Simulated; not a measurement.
Results of a calculation; reference values are marked as such.
All-electron atom: U II in [Rn] 5f4 7s1 (not the ground configuration). Level of theory: scalar-relativistic Kohn-Sham, r2SCAN, spin-polarised, spherical densities, finite nucleus; open shells are filled with parallel spins first (spin-orbit coupling, left out, can overturn this in heavy ions); meta-GGA in the generalised Kohn-Sham scheme; Fermi nuclear charge, rms radius 5.8571 fm (a radial shooting solver on a logarithmic mesh with Libxc functionals).

Unscreened Slater integrals over Kohn-Sham orbitals (eV). They are taken over the spin-up orbitals.

\begin{tabular}{lr}
integral & value \\ \hline
F0(5f,5f) & 16.130 \\
F2(5f,5f) & 7.7099 \\
F4(5f,5f) & 4.9304 \\
F6(5f,5f) & 3.5827 \\
F0(5f,7s) & 7.8500 \\
G3(5f,7s) & 0.67884 \\
F0(5f,6p) & 14.242 \\
F2(5f,6p) & 6.6096 \\
G2(5f,6p) & 4.9486 \\
G4(5f,6p) & 3.5361 \\
F0(5f,6s) & 16.166 \\
G3(5f,6s) & 5.3937 \\
F0(7s,7s) & 6.3335 \\
F0(7s,6p) & 7.7207 \\
G1(7s,6p) & 0.77028 \\
F0(7s,6s) & 7.9010 \\
G0(7s,6s) & 0.31968 \\
F0(6p,6p) & 13.309 \\
F2(6p,6p) & 7.2518 \\
F0(6p,6s) & 14.566 \\
G1(6p,6s) & 9.0664 \\
F0(6s,6s) & 16.435 \\
\end{tabular}

Derived for the open shells (J is the average intra-shell exchange parameter used in DFT+U). 5f: F4/F2 = 0.639, F6/F2 = 0.465, J = (286 F2 + 195 F4 + 250 F6)/6435 = 0.6313 eV.

The run behind this took 0.29 s of wall time on one thread (processor not recorded).
